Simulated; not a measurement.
Species: SnH3S, charge 0, doublet. SnH3S (SMILES [SH][SnH2], doublet).
B3LYP-D3(BJ)/def2-TZVP minimum from the program:
```
Sn
H 1 1.7329
H 1 1.7380 2 109.53
S 1 2.4431 2 102.95 3 -113.40
H 4 1.3441 1 94.07 2 159.91
```
Charge 0, spin multiplicity 2.

Quantity: atomisation energy (electronic, to ground-state atoms), in kJ/mol. Open shells are spin-unrestricted; no spin-orbit coupling. Correlated methods leave the cores frozen (noble-gas shells, and filled d and f shells in the p block). Past Kr the def2 sets carry scalar-relativistic core potentials. CBS(X,Y): correlation extrapolated as X^-3, Hartree-Fock from the larger set. A bracket is a step between two methods taken in the basis named. Where a partner has so few electrons that a lower coupled-cluster level is exact, that level stands in. Spin-orbit terms, left out, reach several kcal/mol for Br and I, and more for heavier atoms.

CCSD(T)/CBS(def2-TZVPP,def2-QZVPP) + [CCSDT(Q) - CCSD(T)]/def2-TZVPP gives 1122.9 kJ/mol.

**Question.** How far off this value is PBE/def2-TZVPD, in which direction, and how far these levels: r2SCAN/def2-TZVPD, wB97M-V/def2-TZVPD, B2PLYP/def2-TZVPD, CCSD(T)/CBS(def2-TZVPP,def2-QZVPP)?

**Answer.** PBE gives 1113.6 kJ/mol, 9.3 kJ/mol below it. Differences of the others: r2SCAN/def2-TZVPD 4.0; wB97M-V/def2-TZVPD -1.0; B2PLYP/def2-TZVPD -37.4; CCSD(T)/CBS(def2-TZVPP,def2-QZVPP) -1.5 kJ/mol.
